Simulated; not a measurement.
The gradient vanishes at this geometry of C2H2Al (charge +1) (point group C2v).

```xyz
5

Al    -0.1319     1.5840    -0.6023
C      0.6634    -0.0269    -0.2633
C     -0.6659     0.0581     0.2515
H      1.3345    -0.8887    -0.1836
H     -1.2000    -0.7266     0.7978
```
Charge +1, spin multiplicity 1.

Task: A frequency calculation with PBE/def2-TZVP, restricted as run follows. What does it show?

Result: Minimum. Modes (cm⁻¹): 679, 725, 762, 798, 940, 990, 1241, 3092, 3101. Another start of this set ends 1.60 eV lower at this level (bonds 1 Al–C, 1 Al–H, 1 C–C, 1 C–H; C∞v).
